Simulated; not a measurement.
Isolated molecules relaxed with PBE0-D4/def2-TZVP; ΔE leaves out vibrations. CCSD(T)/CBS adds triple-zeta CCSD(T) − MP2 to the extrapolated MP2 energy (def2 sets, frozen cores). This one scheme is used for every species. For Ga outer-core shells are correlated without core-valence functions, which leaves a few kJ/mol of doubt a bond. Scalar relativity is left out up to krypton. Each species was taken in one conformer, which may not be the lowest.

`C[N](C)[Ga]([OH])[F]` + H₂S → `C[N](C)[Ga]([OH])[SH]` + H–F  (ligand exchange at a Ga–F bond)

`C[N](C)[Ga]([OH])[F]`:

```xyz
13

C    -0.720    1.298    0.770
N    -0.220    0.106    0.132
C    -1.146   -0.998    0.122
Ga    1.417    0.004   -0.594
O     2.048   -1.452   -1.384
F     2.467    1.411   -0.527
H    -0.980    1.109    1.821
H    -1.625    1.670    0.270
H     0.027    2.093    0.746
H    -2.073   -0.738   -0.409
H    -0.711   -1.869   -0.371
H    -1.426   -1.294    1.143
H     2.941   -1.338   -1.719
```

H₂S:

Z-matrix (Å, degrees):
```
S
H 1 1.341
H 1 1.341 2 92.3
```

`C[N](C)[Ga]([OH])[SH]`:

Z-matrix (Å, degrees):
```
C
N 1 1.438
H 1 1.100 2 111.7
H 1 1.093 2 111.2 3 119.9
H 1 1.100 2 111.7 3 -120.1
C 2 1.440 1 113.6 3 60.0
Ga 2 1.813 1 123.8 3 -119.9
H 6 1.100 2 111.6 1 -60.0
H 6 1.100 2 111.6 1 60.0
H 6 1.092 2 111.0 1 180.0
O 7 1.786 2 122.6 1 -0.2
S 7 2.190 2 121.0 1 179.8
H 11 0.959 7 114.7 2 -0.2
H 12 1.344 7 91.8 2 179.9
```

H–F:

Z-matrix (Å, degrees):
```
F
H 1 0.920
```

```
                species  CCSD/def2-TZVPP energy (Eh)
 `C[N](C)[Ga]([OH])[F]`                  -2233.32997
                    H₂S                   -398.92311
`C[N](C)[Ga]([OH])[SH]`                  -2531.91319
                    H–F                   -100.33828
```

Work out ΔE.

ΔE = (-2531.91319) + (-100.33828) − (-2233.32997) − (-398.92311) = 0.00161 Eh = +0.04 eV. CCSD(T)/CBS gives -0.06 eV.

Largest T1 diagnostic among the species: 0.013.

In def2-TZVPP, CCSD(T) changes the Hartree–Fock value by −0.19 eV (the triples alone add −0.04 eV) and MP2 changes it by −0.23 eV. The D4 term adds −0.10 eV with B3LYP and −0.06 eV with PBE0; it sums over pairs of atoms, weighted by their polarisabilities, and B3LYP, whose exchange is more repulsive, gets the larger term.

B3LYP here is the variant with VWN-RPA as its local correlation; programs differ in this.

Wall-clock times of runs on species here (2 to 14 atoms): PBE0-D4/def2-TZVPP single point (4 runs), 0.15 to 2.2 s each on 2 threads, plus one NVIDIA H100 GPU for 2 of the runs; PBE0-D4/def2-TZVP vibrational analysis (2 runs), 1.2 to 2.9 s each on 2 threads; CCSD(T)/def2-TZVPP single point (4 runs), 0.25 to 6 s each on 2 threads, plus one NVIDIA H100 GPU for 2 of the runs; PBE0-D4/def2-TZVP relaxation (4 runs), 0.6 to 27 s each on 2 threads, plus one NVIDIA H100 GPU for 2 of the runs. The processor was AMD EPYC 7R13 (where recorded). Some hosts and some GPUs were shared with other jobs. The program was a development build.
